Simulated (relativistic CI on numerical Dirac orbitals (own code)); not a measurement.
Slater and spin-orbit integrals, Po⁷⁹⁺

Calculated at this level of theory: Dirac-Coulomb-Breit CI, orbitals from a KLI potential per configuration, model QED, unscaled Slater integrals (own radial code, finite nucleus).

Slater integrals F^k, G^k are unscaled and averaged over j, outside the closed core 1s2; ζ comes from projecting the Hamiltonian with its Breit term on Σ l·s of the shell.

- 2s²2p: ζ(2p) = 1.4215e+07 cm⁻¹; <r>(2p) = 0.05632, <r^2>(2p) = 0.003889 (bohr units).
- 2s2p²: F^2(2p,2p) = 1.6496e+06, G^1(2s,2p) = 1.7967e+06, ζ(2p) = 1.4192e+07 cm⁻¹; <r>(2s) = 0.06241, <r^2>(2s) = 0.004661, <r>(2p) = 0.05634, <r^2>(2p) = 0.003892 (bohr units).
- 2p³: F^2(2p,2p) = 1.648e+06, ζ(2p) = 1.417e+07 cm⁻¹; <r>(2p) = 0.05639, <r^2>(2p) = 0.003899 (bohr units).

Averages of the first 10 configurations, taken without configuration mixing, which lowers the lowest level and can move excited configurations by several eV; other configurations of the list can lie among them:

```tsv
Configuration	Parity	States	Average energy above the lowest level (eV)
2s²2p	odd	6	1766.2
2s2p²	even	30	3837.6
2p³	odd	20	5983.6
2s²3s	even	2	14397.1
2p²3s	even	30	18533.7
2p²3p	odd	90	19147.1
2s²3p	odd	6	15026.1
2p²3d	even	150	19592.5
2s²3d	even	10	15470.9
2s2p3s	odd	24	16427.9
```

The calculation behind this took 0.48 s on one thread (processor not recorded).
